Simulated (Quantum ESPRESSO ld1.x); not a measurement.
Q: These are the eigenvalues of the occupied orbitals of an atom or ion with whole-number occupations (eV). Calculated with ld1.x of Quantum ESPRESSO 7.5: scalar-relativistic Kohn-Sham, LDA (Slater exchange, Perdew-Zunger correlation), spin-unpolarised, spherical densities, point nucleus.

1s: -107051
2s: -19769.6
2p: -16601.3
3s: -4934.97
3p: -4048.25
3d: -3240.39
4s: -1230.75
4p: -940.808
4d: -636.218
4f: -308.280
5s: -270.075
5p: -182.301
5d: -87.3672
6s: -47.9320
6p: -27.1936
7s: -9.4785

Which element is it, and in what charge state? The configuration may be excited.

A: Z = 89, actinium, charge +1: Ac+ in [Rn] 7s2. The list shows which subshells hold electrons but not how many an open one holds; the 1s level, -3934.1 hartree, gives Z - s = 88.7 by -(Z - s)^2/2, which with screening and relativity narrows Z to a few neighbours, and the depths of the outer levels then fix element, charge and occupations together.

Timing: the calculation behind this took 0.95 s of wall time on one thread (processor not recorded).
